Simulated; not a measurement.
Cs V, 51 electrons, occupied as [Kr] 4d10 5s2 5p3 (the NIST ground configuration).

Method: Dirac Kohn-Sham, PBEsol, spin-unpolarised, spherical densities, point nucleus; open shells are shared between the two j in proportion to 2j + 1; computed with a radial shooting solver on a logarithmic mesh with Libxc functionals.

Energy parts (Ry):
| part | energy |
|---|---|
| total | -15566.4331 |
| kinetic | 16577.2853 |
| electron-nucleus | -37698.8276 |
| Hartree | 5931.3783 |
| exchange-correlation | -376.2691 |

Orbitals (lengths in bohr, moments of r in powers of bohr; r(90%) holds 90 % of the orbital's charge):
| orbital | occ. | eigenvalue (Ry) | <r^4> | r(90%) |
|---|---|---|---|---|
| 1s1/2 | 2 | -2631.208 | 2.248e-06 | 0.0470 |
| 2s1/2 | 2 | -415.3363 | 0.0003772 | 0.173 |
| 2p1/2 | 2 | -390.9718 | 0.0002393 | 0.154 |
| 2p3/2 | 4 | -365.0974 | 0.0002915 | 0.162 |
| 3s1/2 | 2 | -88.88750 | 0.01587 | 0.439 |
| 3p1/2 | 2 | -78.70865 | 0.01498 | 0.434 |
| 3p3/2 | 4 | -73.75015 | 0.01741 | 0.451 |
| 3d3/2 | 4 | -55.85213 | 0.01381 | 0.426 |
| 3d5/2 | 6 | -54.79892 | 0.01447 | 0.431 |
| 4s1/2 | 2 | -19.34335 | 0.4331 | 0.999 |
| 4p1/2 | 2 | -15.68760 | 0.5236 | 1.05 |
| 4p3/2 | 4 | -14.67005 | 0.6075 | 1.09 |
| 4d3/2 | 4 | -8.71725 | 1.037 | 1.25 |
| 4d5/2 | 6 | -8.54737 | 1.088 | 1.26 |
| 5s1/2 | 2 | -4.85437 | 12.85 | 2.33 |
| 5p1/2 | 1 | -3.85636 | 19.56 | 2.60 |
| 5p3/2 | 2 | -3.69563 | 22.29 | 2.68 |
| 5d3/2 | 0 | -2.29327 | 62.07 | 3.48 |
| 4f5/2 | 0 | -2.27585 | 12.80 | 2.34 |
| 5d5/2 | 0 | -2.27256 | 64.18 | 3.51 |
| 4f7/2 | 0 | -2.26402 | 13.12 | 2.35 |
| 6s1/2 | 0 | -1.94983 | 217.6 | 4.71 |
| 6p1/2 | 0 | -1.62878 | 338.2 | 5.26 |
| 6p3/2 | 0 | -1.58431 | 372.8 | 5.39 |

The highest occupied level is 5p3/2 at -50.282 eV. The density falls to 0.001 e/bohr^3 at r = 3.41 bohr. For comparison, the ionisation energy in NIST's Atomic Spectra Database is 56 eV (theoretical). In exact Kohn-Sham theory the highest level is minus the ionisation energy, but local and semilocal functionals leave it too shallow, through self-interaction and a potential that decays too fast; potentials with the right tail come closer.

Beside tabulated values, note that spin-unpolarised runs miss the spin-polarisation part of the exchange energy of open shells.

The calculation behind this took 0.18 s of wall time on one thread (processor not recorded).
